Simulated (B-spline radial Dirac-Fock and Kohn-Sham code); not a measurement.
Atomic SCF run for Es³⁺

ΔSCF core binding energies without Breit or QED terms, calculated with a B-spline atomic structure program. Keys: rel is the Hamiltonian (dirac, or spin-free x2c and nr, where L3 and M5 stand for the whole 2p and 3d shells), method is hf or an exchange,correlation pair (spin-unpolarised, also for the hole states), nuc the nuclear model, radius_factor scales its radius, rmax is the box in bohr, h the logarithmic mesh step, order the B-spline order, points the quadrature points per cell, c_factor scales the speed of light, and damp, ndamp, maxit and tol steer the iteration. The run stops when the commutator error falls below 10·tol·max(1, Z/10), or the numerical noise floor, and the energy has settled to about 1e-8 Ha; the virial ratio is −V/T.

Input (task.json):

```json
{"items": [{"Z": 99, "q": 3, "cfg": [[1, 0, 2], [2, 0, 2], [2, 1, 6], [3, 0, 2], [3, 1, 6], [3, 2, 10], [4, 0, 2], [4, 1, 6], [4, 2, 10], [4, 3, 14], [5, 0, 2], [5, 1, 6], [5, 2, 10], [5, 3, 10], [6, 0, 2], [6, 1, 6]], "A": 252, "rrms": 5.8505, "do": "settings", "holes": ["K", "L3", "M5"],
  "settings": [{"rel": "dirac", "method": "hf", "nuc": "fermi", "radius_factor": 1.0, "rmax": 45.0, "h": 0.3, "order": 5, "points": 10, "c_factor": 1.0, "maxit": 60, "damp": 0.5, "ndamp": 3, "tol": 1e-08}]}]}
```

Command: `python xray2_run.py task.json out`

Ground-state iterations:

```
iter   energy (Ha)        error
   1   -33924.90063161  5.01e+00
   2   -33940.91608805  8.44e-01
   3   -33950.53287981  2.44e-01
   4   -33951.21562515  8.90e-02
   5   -33951.29297597  2.83e-02
   6   -33951.30147857  8.04e-03
   7   -33951.30226853  2.87e-03
   8   -33951.30245237  7.85e-04
   9   -33951.30246218  4.29e-05
  10   -33951.30246222  6.63e-06
  11   -33951.30246222  1.80e-07
```

The ground state converged in 11 iterations, with total energy -33951.30246 Ha, virial ratio 1.78304 and highest orbital energy -40.60 eV. ΔSCF binding energies: K (1s) 139385.7 eV, L3 (2p3/2) 20494.9 eV, M5 (3d5/2) 4416.0 eV.
